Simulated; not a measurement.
Ionisation ladder of rhenium, from Re LXVII to Re LXXV. Each ion is in the ground configuration listed by NIST, and IE = E(next ion) - E(this ion), with E = 0 for the bare nucleus. Method: scalar-relativistic Kohn-Sham, exchange-only LDA, spin-polarised, spherical densities, point nucleus; open shells are filled with parallel spins first (spin-orbit coupling, left out, can overturn this in heavy ions); computed with a radial shooting solver on a logarithmic mesh with Libxc functionals.

| species | configuration | E (hartree) | IE, Delta-SCF (eV) | <r> HOMO (bohr) | IE, NIST (eV) | kind | error (eV) |
|---|---|---|---|---|---|---|---|
| Re LXVII | [He] 2s2 2p5 | -10775.5293 | 16843.6 | 0.0666 | 16410 | theory | +433.6 |
| Re LXVIII | [He] 2s2 2p4 | -10156.5394 | 17171.3 | 0.0663 | 16780 | theory | +391.3 |
| Re LXIX | [He] 2s2 2p3 | -9525.5058 | 17617.7 | 0.0658 | 17120 | theory | +497.7 |
| Re LXX | [He] 2s2 2p2 | -8878.0680 | 17961.9 | 0.0654 | 19000 | theory | -1038.1 |
| Re LXXI | [He] 2s2 2p1 | -8217.9805 | 18299.4 | 0.0650 | 19420 | theory | -1120.6 |
| Re LXXII | [He] 2s2 | -7545.4910 | 19986.9 | 0.0731 | 19950 | theory | +36.9 |
| Re LXXIII | [He] 2s1 | -6810.9873 | 20328 | 0.0728 | 20297.4 | theory | +30.6 |
| Re LXXIV | [He] | -6063.9489 | 81782 | 0.0180 | 81556.6 | theory | +225.0 |
| Re LXXV | 1s1 | -3058.5315 | 83227 | 0.0178 | 83162.4 | theory | +64.5 |

Reference values: NIST Atomic Spectra Database (exp. = measured, semi-emp. = semi-empirical, theory = theoretical value adopted there). The ionisation energy per charge of the ion left behind rises most, in proportion, at Re LXXIV ([He]), from 278.47 to 1105.2 eV. Open shells are spherical and high-spin; term and fine-structure splittings are not resolved. Spin-orbit splitting is averaged out at the scalar-relativistic level. Nuclear size, the Breit interaction and QED, all absent here, shift the 1s and 2s values of heavy ions.

Run times: 9 timed runs behind this needed 0.02 to 0.08 s of wall time each (median 0.06 s), on one thread (processor not recorded).
